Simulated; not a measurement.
Gas-phase electronic energies from the program, PBE0-D4/def2-TZVP geometries. CCSD(T)/CBS adds triple-zeta CCSD(T) − MP2 to the extrapolated MP2 energy (def2 sets, frozen cores). Functionals use def2-TZVPP. HSE06 is defined as in plane-wave codes. Elements past krypton have def2 core potentials. For Ga, Nb outer-core shells are correlated without core-valence functions, which leaves a few kJ/mol of doubt a bond. Scalar relativity is left out up to krypton. One conformer a species, not always the lowest.

Reaction (substitution at a C–O bond): `C[O][GaH][O]C` + `[CH3][Nb](=[NH])([NH2])[F]` → `C[N]=[Nb]([CH3])([NH2])[F]` + `C[O][GaH][OH]`

(1) Is it downhill or uphill in electronic energy at CCSD(T)/CBS, and by how much? (Estimate.)

(2) What do these levels give: BLYP-D4, B97M-V, HSE06-D4, B2PLYP, PBE-QIDH, revPBE, PBE0, r2SCANh, CAM-B3LYP, HF/def2-SVP, HF/def2-QZVPP, CCSD/CBS(def2)? (An estimate is asked.)

Largest T1 diagnostic among the species: 0.020, so the coupled-cluster value is less sure than usual.

Results:

(1) The program gave: Downhill: ΔE = -12.3 kcal/mol.

(2) The calculation gave: BLYP-D4 -11.1, B97M-V -11.2, HSE06-D4 -12.2, B2PLYP -12.4, PBE-QIDH -13.2, revPBE -12.2, PBE0 -12.1, r2SCANh -11.7, CAM-B3LYP -10.6, HF/def2-SVP -8.4, HF/def2-QZVPP -9.0, CCSD/CBS(def2) -11.8 kcal/mol.

Leaving LDA and LC-ωPBE aside and taking each functional with its dispersion term where it has one, the values, not all of them listed here, spread over 2.6 kcal/mol, from PBE-QIDH to ωB97X-V. At CCSD(T), def2-SVP lies +1.2 kcal/mol from the extrapolated value and def2-TZVPP +0.3 kcal/mol. In def2-TZVPP, CCSD(T) changes the Hartree–Fock value by −2.9 kcal/mol (the triples alone add −0.5 kcal/mol) and MP2 changes it by −6.0 kcal/mol.

Wall-clock times of runs on species here (9 to 14 atoms): BLYP-D4/def2-TZVPP single point (4 runs), 2.1 to 33 s each on 2 to 4 threads, plus one NVIDIA H100 GPU for one of the runs; CCSD(T)/def2-TZVPP single point (4 runs), 7.5 s to 6.6 min each on 2 to 4 threads, plus one NVIDIA H100 GPU for 2 of the runs. They ran on various AMD EPYC and Arm Neoverse processors (where recorded). Some hosts and some GPUs were shared, and the program was a development build.
